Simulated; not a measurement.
Reactions of CH$_{9}$BN$_{2}$Si (`CB[SiH](N)N`).

Isolated molecules relaxed with PBE0-D4/def2-TZVP; ΔE leaves out vibrations. CCSD(T)/CBS is the MP2 limit (def2-TZVPP, def2-QZVPP) plus CCSD(T) − MP2 in def2-TZVPP, frozen cores. This one scheme is used for every species. Functionals use def2-TZVPP. One conformer a species, not always the lowest.

| reaction | ωB97M-V (kJ/mol) | CCSD(T)/CBS(def2) (kJ/mol) |
| --- | --- | --- |
| `CB[SiH](N)N` + `O[SiH2]F` → `CBO[SiH2]F` + `N[SiH2]N` | -176 | -172 |
| `CB[SiH](N)N` + CH₃NH₂ → `CN[SiH](N)N` + `BC` | -107 | -102 |
| `CB[SiH](N)N` + H–F → `CBF` + `N[SiH2]N` | -193 | -181 |
| `CB[SiH](N)N` + `BO` → `CBBO` + `N[SiH2]N` | -5 | -2 |
| `CB[SiH](N)N` + `OCCO[SiH3]` → `N[SiH](N)O[SiH3]` + `CBCCO` | -254 | -252 |
| `CB[SiH](N)N` + CH₄ → `C[SiH](N)N` + `BC` | -33 | -29 |
| `CB[SiH](N)N` + HCl → `CBCl` + `N[SiH2]N` | -140 | -135 |
| `CB[SiH](N)N` + `C=C[SiH3]` → `CB/C=C/[SiH3]` + `N[SiH2]N` | -55 | -53 |

Largest T1 diagnostic: 0.014, for `BO`.

Wall times of runs on species here: PBE0-D4/def2-TZVP vibrational analysis (15 runs), 1.2 s to 9.6 min each. They ran on 2 to 4 threads of various AMD EPYC and Arm Neoverse processors (where recorded). Some shared hosts; development build.
